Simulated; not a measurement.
The protactinium ion Pa29+, configuration [Kr] 4d10 4f14 5s2 (the NIST ground configuration).

All-electron calculation, scalar-relativistic Kohn-Sham, SCAN, spin-polarised, spherical densities, finite nucleus; meta-GGA in the generalised Kohn-Sham scheme; Fermi nuclear charge, rms radius 5.6995 fm. Program: a radial shooting solver on a logarithmic mesh with Libxc functionals.

Energy parts (hartree):
part                       energy
total                 -26827.9083
kinetic                31429.0294
electron-nucleus      -65909.2887
Hartree                 8085.4883
exchange-correlation    -433.1373

Orbitals (lengths in bohr, moments of r in powers of bohr; <r^-3> diverges for s and p1/2):
\begin{tabular}{lrrrrrr}
orbital & occ. & eigenvalue (hartree) & <r^4> & <r^2> & <r> & <r^-3> \\ \hline
1s & 2 & -4183.521 & 2.078e-07 & 0.0002701 & 0.01388 & - \\
2s & 2 & -804.5421 & 0.00002853 & 0.004035 & 0.05822 & - \\
2p & 6 & -676.1048 & 0.00002569 & 0.003587 & 0.05409 & 45410 \\
3s & 2 & -224.4844 & 0.001001 & 0.02576 & 0.1500 & - \\
3p & 6 & -188.5356 & 0.001184 & 0.02751 & 0.1539 & 11010 \\
3d & 10 & -156.7537 & 0.0009129 & 0.02289 & 0.1400 & 1235 \\
4s & 2 & -77.86579 & 0.01975 & 0.1179 & 0.3235 & - \\
4p & 6 & -65.95541 & 0.02666 & 0.1358 & 0.3462 & 2934 \\
4d & 10 & -53.73664 & 0.03231 & 0.1461 & 0.3569 & 303.9 \\
4f & 14 & -40.83002 & 0.03340 & 0.1402 & 0.3479 & 69.24 \\
5s & 2 & -36.35053 & 0.2568 & 0.4360 & 0.6261 & - \\
\end{tabular}

The highest occupied level is 5s at -989.15 eV. Summed over all electrons, <r^2> = 5.823 bohr^2, which gives a Langevin (diamagnetic) susceptibility term of -4.61 x 10^-6 cm^3/mol. The electron density at the nucleus is 6.298e+06 e/bohr^3 (large components only). The density falls to 0.001 e/bohr^3 at r = 1.33 bohr.

Run time: the run behind this took 0.22 s of wall time on one thread (processor not recorded).
